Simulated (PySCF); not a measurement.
## Working out the ionisation energy of Te

Te [Kr] 4d10 5s2 5p4 (3P) → Te⁺ [Kr] 4d10 5s2 5p3 (4S). All numbers are calculated (PySCF 2.14, the spin-free X2C one-electron Hamiltonian (Gaussian nucleus), in aug-cc-pVTZ-DK3 (8s7p5d2f, 68 functions)). Frozen: [Kr] 4d10. Energies in hartree (1 hartree = 27.21139 eV):

```json
{"part": "UHF", "Te (lower)": "-6790.592978", "Te⁺ (upper)": "-6790.309044"}
{"part": "CCSD correlation", "Te (lower)": "-0.103138", "Te⁺ (upper)": "-0.075584"}
{"part": "(T)", "Te (lower)": "-0.003431", "Te⁺ (upper)": "-0.002231"}
```

Q: What does Hartree-Fock give?

A: (-6790.309044) − (-6790.592978) = 0.283934 hartree = 7.726 eV.

Q: What do CCSD and CCSD(T) give?

A: The CCSD correlation energies differ by 0.027554 hartree = 0.750 eV and the triples by 0.001200 hartree = 0.033 eV, so CCSD gives 8.476 eV and CCSD(T) 8.509 eV.

Measured between the centres of the two terms (NIST): 8.749 eV, so CCSD(T) (valence) is off by -0.240 eV.

What remains against the reference includes basis incompleteness, the frozen core and higher excitations.
